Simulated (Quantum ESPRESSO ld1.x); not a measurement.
ld1.x (Quantum ESPRESSO 7.5) input

```
 &input
    atom='Pa',
    iswitch=1,
    rel=1,
    lsd=1,
    dft='SLA-VWN',
    config='[Ar] 3d10',
    verbosity='high',
    prefix='ld1',
    max_out_wfc=37,
    file_charge='ld1.rho',
 /
```

Output:

```
     Program LD1 v.7.5 starts

     --------------------------- All-electron run ----------------------------

     scalar relativistic calculation

     atomic number is 91.00
     dft =SLA-VWN   lsd =1 sic =0 latt =0  beta=0.20 tr2=1.0E-14
     Exchange-correlation= SLA-VWN
                           (   1   2   0   0   0   0   0)
     mesh =2141 r(mesh) = 100.39782 a.u. xmin = -8.00 dx = 0.00800
     1 Ry =  13.60569312 eV, c = 137.03599908

     n l     nl                  e(Ry)          e(Ha)          e(eV)
     1 0     1S 1( 1.00)   -8597.543623851   -4298.771811925-116975.5401577
     2 0     2S 1( 1.00)   -1833.699455462    -916.849727731 -24948.7520708
     2 1     2P 1( 3.00)   -1577.127260707    -788.563630354 -21457.9095251
     3 0     3S 1( 1.00)    -660.247329774    -330.123664887  -8983.1225542
     3 1     3P 1( 3.00)    -587.895225891    -293.947612946  -7998.7220319
     3 2     3D 1( 5.00)    -527.620977261    -263.810488631  -7178.6491019
     1 0     1S 2( 1.00)   -8597.543623851   -4298.771811925-116975.5401577
     2 0     2S 2( 1.00)   -1833.699455462    -916.849727731 -24948.7520708
     2 1     2P 2( 3.00)   -1577.127260707    -788.563630354 -21457.9095251
     3 0     3S 2( 1.00)    -660.247329774    -330.123664887  -8983.1225542
     3 1     3P 2( 3.00)    -587.895225891    -293.947612946  -7998.7220319
     3 2     3D 2( 5.00)    -527.620977261    -263.810488631  -7178.6491019

     final scf error:  7.9E-15 reached in  15 iterations

     Etot =  -47400.088772 Ry,  -23700.044386 Ha, -644911.061840 eV
     Total magnetization:    0.00 Bohr mag.

     Ekin =   56554.555827 Ry,   28277.277913 Ha,  769463.931287 eV
     Encl = -110508.581750 Ry,  -55254.290875 Ha,-1503545.850744 eV
     Eh   =    7146.126728 Ry,    3573.063364 Ha,   97228.007273 eV
     Exc  =    -592.189577 Ry,    -296.094788 Ha,   -8057.149655 eV

     normalization and overlap integrals

     s(1S/1S) =  1.000000  <r> =   0.0139  <r2> =    0.0003  r(max) =   0.0083
     s(1S/2S) = -0.052829
     s(1S/3S) = -0.023550
     s(2S/2S) =  1.000000  <r> =   0.0581  <r2> =    0.0040  r(max) =   0.0491
     s(2S/3S) = -0.015511
     s(2P/2P) =  1.000000  <r> =   0.0540  <r2> =    0.0036  r(max) =   0.0418
     s(2P/3P) = -0.011776
     s(3S/3S) =  1.000000  <r> =   0.1473  <r2> =    0.0248  r(max) =   0.1377
     s(3P/3P) =  1.000000  <r> =   0.1501  <r2> =    0.0261  r(max) =   0.1388
     s(3D/3D) =  1.000000  <r> =   0.1355  <r2> =    0.0213  r(max) =   0.1127
     s(1S/1S) =  1.000000  <r> =   0.0139  <r2> =    0.0003  r(max) =   0.0083
     s(1S/2S) = -0.052829
     s(1S/3S) = -0.023550
     s(2S/2S) =  1.000000  <r> =   0.0581  <r2> =    0.0040  r(max) =   0.0491
     s(2S/3S) = -0.015511
     s(2P/2P) =  1.000000  <r> =   0.0540  <r2> =    0.0036  r(max) =   0.0418
     s(2P/3P) = -0.011776
     s(3S/3S) =  1.000000  <r> =   0.1473  <r2> =    0.0248  r(max) =   0.1377
     s(3P/3P) =  1.000000  <r> =   0.1501  <r2> =    0.0261  r(max) =   0.1388
     s(3D/3D) =  1.000000  <r> =   0.1355  <r2> =    0.0213  r(max) =   0.1127

     ------------------------ End of All-electron run ------------------------
```

Run on one thread of a shared host, so times are rough (Intel(R) Xeon(R) Processor @ 2.60GHz): 0.61 s of CPU time, 0.64 s wall, 15 iterations on 2141 mesh points.
